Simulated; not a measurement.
Reactions of CH3FTe, SMILES `FC[TeH]`.

Program: an electronic-structure code. Geometries: PBE0-D4/def2-TZVP. ΔE: electronic, gas phase. CBS: MP2 limit from def2 TZ/QZ plus the TZ coupled-cluster correction, frozen cores. This one scheme is used for every species. def2 core potentials past Kr. For Ga, Sn, Te outer-core shells are correlated without core-valence functions, which leaves a few kJ/mol of doubt a bond. Scalar relativity is left out up to krypton. One conformer a species, not always the lowest.

Order these by ΔE at CCSD(T)/CBS, lowest first. (An estimate is asked.)
A. `FC[TeH]` + `ClC[SiH2][SnH3]` → `ClC[SiH2][TeH]` + `F[CH2][SnH3]`
B. `FC[TeH]` + `NBF` → `NB(F)[TeH]` + fluoromethane
C. `FC[TeH]` + `ClC1(Cl)CC1` → `ClC1([TeH])CC1` + `FCCl`
D. `FC[TeH]` + H₂O → `OC[TeH]` + H–F
E. `FC[TeH]` + `[CH3][GaH][CH3]` → `[CH3][Ga]([CH3])[TeH]` + fluoromethane
F. `FC[TeH]` + `[SiH3]S` → `S[SiH2][TeH]` + fluoromethane
G. `FC[TeH]` + `OCF` → `FCOCF` + H₂Te

E (-173.6 kJ/mol), F (-103.5 kJ/mol), B (-74.8 kJ/mol), A (-38.4 kJ/mol), C (-17.8 kJ/mol), D (-6.3 kJ/mol), G (+3.4 kJ/mol).

Largest T1 diagnostic: 0.013, for `F[CH2][SnH3]`.

Wall times of runs on species here (2 to 11 atoms): PBE0-D4/def2-TZVP relaxation (19 runs), 0.76 s to 2.5 min each; PBE0-D4/def2-TZVP vibrational analysis (19 runs), 0.8 s to 4.1 min each. They ran on 2 to 4 threads of various Arm Neoverse and Intel Xeon processors (where recorded). Some hosts were shared, so the times are rough. The program was a development build.
